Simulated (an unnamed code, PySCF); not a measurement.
This PySCF input computes a SVWN5/def2-TZVPD energy:

```python
from pyscf import gto, scf, dft

mol = gto.M(
    atom='''
    Si   -0.01269356   -0.00522575    0.01010812
    C    -1.74811313    0.57254283   -0.04560001
    O     0.22217972   -1.50969620   -0.60679027
    O     0.97049977    0.94938331   -0.91017758
    O     0.37998505   -0.02524776    1.60108001
    H    -2.25584904    0.79934817   -0.97630530
    H    -2.35578838    0.68090884    0.84472526
    H     0.58161217   -1.55962592   -1.49626177
    H     0.93635737    1.89808086   -0.76577170
    H     1.17873995   -0.49632342    1.85280271
    ''',
    basis='def2-tzvpd',
    charge=0,
    spin=1,
    verbose=4,
)

mf = dft.UKS(mol, xc='svwn').density_fit(auxbasis='def2-universal-jkfit')
mf.grids.level = 3
mf.conv_tol = 1e-9
mf.max_cycle = 100
mf.max_memory = 1500
mf.kernel()
if not mf.converged:
    mf = mf.newton()
    mf.kernel(mf.make_rdm1())
for _ in range(2):
    mo, _, stable, _ = mf.stability(return_status=True)
    if stable:
        break
    mf.kernel(mf.make_rdm1(mo, mf.mo_occ))
mf.analyze()
```

**Question.** Write an input for the same energy in the unnamed code and say what it gives.

**Answer.** 
Unnamed-code input:
```yaml
crystal:
  periodic: [false, false, false]
  atoms:
    - {symbol: Si, position_ang: [-0.01269356, -0.00522575, 0.01010812]}
    - {symbol: C, position_ang: [-1.74811313, 0.57254283, -0.04560001]}
    - {symbol: O, position_ang: [0.22217972, -1.50969620, -0.60679027]}
    - {symbol: O, position_ang: [0.97049977, 0.94938331, -0.91017758]}
    - {symbol: O, position_ang: [0.37998505, -0.02524776, 1.60108001]}
    - {symbol: H, position_ang: [-2.25584904, 0.79934817, -0.97630530]}
    - {symbol: H, position_ang: [-2.35578838, 0.68090884, 0.84472526]}
    - {symbol: H, position_ang: [0.58161217, -1.55962592, -1.49626177]}
    - {symbol: H, position_ang: [0.93635737, 1.89808086, -0.76577170]}
    - {symbol: H, position_ang: [1.17873995, -0.49632342, 1.85280271]}
basis:
  gaussian:
    orbitals: def2-TZVPD
hamiltonian:
  xc: {name: SVWN5}
magnetization: {spin_polarized: true, initial_magnetization: 1}
output: {forces: true}
```
It gives -553.38134 Eh, and PySCF -553.38145 Eh, a difference of 0.11 mEh, from the treatment of integrals and grids.

It need not be the lowest isomer of its formula.
